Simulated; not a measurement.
Q: Pu I, 94 electrons, occupied as [Rn] 5f6 7s2 (the NIST ground configuration). Calculated with a radial shooting solver on a logarithmic mesh with Libxc functionals: Dirac Kohn-Sham, XLYP, spin-unpolarised, spherical densities, finite nucleus; open shells are shared between the two j in proportion to 2j + 1; Fermi nuclear charge, rms radius 5.8948 fm.

Spin-orbit splittings of the eigenvalues, e(l+1/2) - e(l-1/2), with zeta = 2 splitting/(2l+1) and mean radii in bohr:

shell  occ.  splitting (eV)  zeta (eV)  <r> j=l-1/2  <r> j=l+1/2
2p        6            4262       2841      0.04412      0.05463
3p        6           987.6      658.4       0.1336       0.1525
3d       10           198.0      79.21       0.1313       0.1369
4p        6           260.3      173.5       0.3070       0.3440
4d       10           47.55      19.02       0.3398       0.3508
4f       14           12.62      3.607       0.3379       0.3433
5p        6           63.26      42.18       0.6639       0.7435
5d       10           9.407      3.763       0.8280       0.8562
5f        6           1.009     0.2882        1.415        1.495
6p        6               ?          ?        1.594        1.859

Estimate the 6p splitting.

A: 9.868 eV (zeta = 6.578 eV).

Timing: the calculation behind this took 0.31 s on one thread (processor not recorded).
